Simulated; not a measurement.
Species: Tm3+. Configuration: [Kr] 4d10 4f13 5s1 5p6 (not the ground configuration). All-electron calculation, scalar-relativistic Kohn-Sham, PBEsol, spin-polarised, spherical densities, finite nucleus; open shells are filled with parallel spins first (spin-orbit coupling, left out, can overturn this in heavy ions); Fermi nuclear charge, rms radius 5.2256 fm. Program: a radial shooting solver on a logarithmic mesh with Libxc functionals.

Unscreened Slater integrals over Kohn-Sham orbitals (eV). They are taken over the spin-up orbitals.

integral,value
"F0(4f,4f)",33.063
"F2(4f,4f)",15.376
"F4(4f,4f)",9.5802
"F6(4f,4f)",6.8735
"F0(4f,5p)",20.759
"F2(4f,5p)",7.0906
"G2(4f,5p)",3.7736
"G4(4f,5p)",2.8885
"F0(4f,5s)",23.399
"G3(4f,5s)",4.4124
"F0(4f,4d)",37.179
"F2(4f,4d)",17.573
"F4(4f,4d)",11.160
"G1(4f,4d)",20.573
"G3(4f,4d)",12.896
"G5(4f,4d)",9.1099
"F0(5p,5p)",17.330
"F2(5p,5p)",9.3586
"F0(5p,5s)",18.568
"G1(5p,5s)",12.391
"F0(5p,4d)",21.754
"F2(5p,4d)",5.9118
"G1(5p,4d)",1.6158
"G3(5p,4d)",1.5735
"F0(5s,5s)",20.203
"F0(5s,4d)",24.812
"G2(5s,4d)",2.5509
"F0(4d,4d)",42.821
"F2(4d,4d)",21.720
"F4(4d,4d)",14.519

Derived for the open shells (J is the average intra-shell exchange parameter used in DFT+U). 4f: F4/F2 = 0.623, F6/F2 = 0.447, J = (286 F2 + 195 F4 + 250 F6)/6435 = 1.241 eV.

Cost: the calculation behind this needed 0.34 s on one thread (processor not recorded).
